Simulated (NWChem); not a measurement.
|  | SMILES | formula | geometry optimised at |
|---|---|---|---|
| A | C[N+]#[C-]->[Au][F] | C2H3AuFN | PBE0/def2-SVP |
| B | C[O][Zn][OH] | CH4O2Zn | PBE-D3(BJ)/def2-SVP |
| C | [Be]([I])[SH] | BeHSI | PBE0/def2-SVP |
| D | F[B](Cl)[GeH3] | BGeH3ClF | PBE0/def2-SVP |

Task: Rank by dipole moment, lowest first, as NWChem gives it at PW6B95/def2-SVP; def2 core potentials past Kr. Flexible species stand in one conformer each, which need not be the lowest.

Result: D (0.47 D), C (0.91 D), B (1.86 D), A (9.26 D)
